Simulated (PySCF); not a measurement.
Cost against size for one kind of job: GIAO PBE0/pcSseg-1 NMR shielding, non-relativistic, gas phase in PySCF; work: shieldings, ring-centre shieldings, charges and field gradients. Hardware: one thread of an Arm Neoverse V2, no GPU (shared host). Times come from a shared host and carry two figures at best.

```csv
species (SMILES),atoms,electrons,basis functions,SCF cycles,wall time
O=C1OCC(F)=C1F,10,60,146,14,12 s
[SiH3]Pc1cccnc1,16,74,190,14,28 s
C[SiH]1CCPCC1,20,72,198,12,33 s
CCOCSC1=C(F)C1,18,78,205,14,33 s
C[C@@]1(F)CO[C@@H]1C(F)=C(F)F,17,86,217,14,40 s
[SiH3][SiH2]S[Si@@H](Cl)C1CC1,19,104,226,12,?
CC(C)O[C@@H]1CBCCC1,27,78,255,13,54 s
```

Problem. Estimate the withheld figures.

Solution. `[SiH3][SiH2]S[Si@@H](Cl)C1CC1`: 61 s.

---

Cost against size for one kind of job: GIAO PBE0/pcSseg-1 NMR shielding, non-relativistic, gas phase (PySCF); work: shieldings, charges and field gradients. Hardware: one thread, Arm Neoverse V1, on a shared host. The host was shared with other jobs, so the times are rough.

```
      species (SMILES)  atoms  electrons  basis functions  SCF cycles  wall time
             CS[SiH2]P     11         58              124          12      9.2 s
         C#C[C@H](C)Br     10         64              134          12       13 s
             BrC1=CCC1     10         64              134          12       11 s
            C=CC(=C)Br     10         64              134          12       12 s
            C=C/C=C/Br     10         64              134          12          ?
            C=C/C=C\Br     10         64              134          12       13 s
         C[C@H]1C=C1Br     10         64              134          12       12 s
         c1ccc2oncc2c1     14         62              178          14       21 s
         c1ccn2ccnc2c1     15         62              183          14       23 s
C[CH2][GeH2][Se][GeH3]     15        120              207          11       40 s
```

Q: Estimate the withheld figures.

A: `C=C/C=C/Br`: 11 s.

Q: Which species took longest, and how many times the shortest run?

A: `C[CH2][GeH2][Se][GeH3]`, at 40 s: about 4.3 times the shortest (9.2 s).
